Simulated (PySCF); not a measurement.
Two-component Hartree-Fock for Rf⁷⁶⁺ (rutherfordium, charge +76)

Start: [Ar] 3d10. Calculated with PySCF 2.14 in an uncontracted even-tempered set (15 s from 30 bohr⁻², ratio 2.8; 13 p from 39 bohr⁻², ratio 2.8; 8 d from 39 bohr⁻², ratio 2.8; 3 f from 140 bohr⁻², ratio 3): generalised Hartree-Fock with the X2C-1e Hamiltonian and a Gaussian nucleus; one run each with spin-orbit coupling (SO) switched off, then screened by Boettger's factors.

```json
{"spinor shell": "1s1/2", "electrons": "2", "ε, spin-free (eV)": "-163519.2", "ε, screened SO (eV)": "-163351.8", "weight of nominal j (screened SO)": "1.000", "rms radius, screened SO (bohr)": "0.0125"}
{"spinor shell": "2s1/2", "electrons": "2", "ε, spin-free (eV)": "-36651.2", "ε, screened SO (eV)": "-36601.1", "weight of nominal j (screened SO)": "1.000", "rms radius, screened SO (bohr)": "0.0507"}
{"spinor shell": "2p1/2", "electrons": "2", "ε, spin-free (eV)": "-30153.8", "ε, screened SO (eV)": "-35639.9", "weight of nominal j (screened SO)": "1.000", "rms radius, screened SO (bohr)": "0.0419"}
{"spinor shell": "2p3/2", "electrons": "4", "ε, spin-free (eV)": "-30153.8", "ε, screened SO (eV)": "-28422.1", "weight of nominal j (screened SO)": "1.000", "rms radius, screened SO (bohr)": "0.0530"}
{"spinor shell": "3s1/2", "electrons": "2", "ε, spin-free (eV)": "-13382.7", "ε, screened SO (eV)": "-13369.0", "weight of nominal j (screened SO)": "1.000", "rms radius, screened SO (bohr)": "0.128"}
{"spinor shell": "3p1/2", "electrons": "2", "ε, spin-free (eV)": "-11573.7", "ε, screened SO (eV)": "-12945.0", "weight of nominal j (screened SO)": "1.000", "rms radius, screened SO (bohr)": "0.121"}
{"spinor shell": "3p3/2", "electrons": "4", "ε, spin-free (eV)": "-11573.7", "ε, screened SO (eV)": "-11123.8", "weight of nominal j (screened SO)": "1.000", "rms radius, screened SO (bohr)": "0.142"}
{"spinor shell": "3d3/2", "electrons": "4", "ε, spin-free (eV)": "-10318.0", "ε, screened SO (eV)": "-10524.3", "weight of nominal j (screened SO)": "1.000", "rms radius, screened SO (bohr)": "0.121"}
{"spinor shell": "3d5/2", "electrons": "6", "ε, spin-free (eV)": "-10318.0", "ε, screened SO (eV)": "-10179.7", "weight of nominal j (screened SO)": "1.000", "rms radius, screened SO (bohr)": "0.126"}
```

```
   quantity     spin-free   screened SO
E (hartree)  -32656.47530  -32852.54440
        M_J             0             0
       ⟨J²⟩         0.000         0.000
       ⟨L²⟩         0.000         0.315
       ⟨S²⟩         0.000         0.315
```

Breit and QED terms are absent; they matter most for the inner s and p1/2 levels.

Densities and radii are taken from the X2C orbitals without a picture-change correction, which distorts them close to the nucleus.

Without spin-orbit coupling the j labels of p, d and f shells carry no meaning; the spin-free column gives the mean over the occupied spinors of each nl shell.
